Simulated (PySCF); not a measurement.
C4H3O (SMILES [c]1ccoc1), doublet (typed; the unrestricted solution is spin-contaminated), geometry from GFN2-xTB, with bond 8-5 at 2.2 times its length.

Input for PySCF:
```python
from pyscf import gto, scf, dft

mol = gto.M(
    atom='''
O     0.00320980    0.03712410    1.10077705
C    -0.00470459    1.13278412    0.30613156
C     0.00607725   -1.03890390    0.29073263
C    -0.00668530    0.73246643   -0.98335742
C     0.00019942   -0.67268721   -1.02298200
H    -0.00805670    2.09460371    0.77436666
H     0.01233026   -2.00397519    0.75783522
H     0.00136089   -2.07384688   -2.91186880
''',
    basis='sto-3g',
    spin=1,
    verbose=4,
)

mf = dft.UKS(mol)
mf.xc = 'b3lyp'
mf.kernel()
mo_i, mo_e, stable_i, stable_e = mf.stability(internal=True, external=False, return_status=True, nroots=6, tol=1e-6)
print('internally stable:', stable_i, ' externally stable:', stable_e)
if not stable_i:
    umf = mf.copy()
    umf.scf_summary = {}
    umf.kernel(umf.make_rdm1(mo_i, mf.mo_occ))
```

Task: What does this run give for the <S^2>, HOMO energy?

Result: 
- <S^2> = 1.427
- HOMO energy = -4.71 eV

These values belong to the state on which the SCF converged, which isn't shown to be the lowest.

Task: Roughly what does it cost on one core?

Result: around 30 core-seconds (rough).
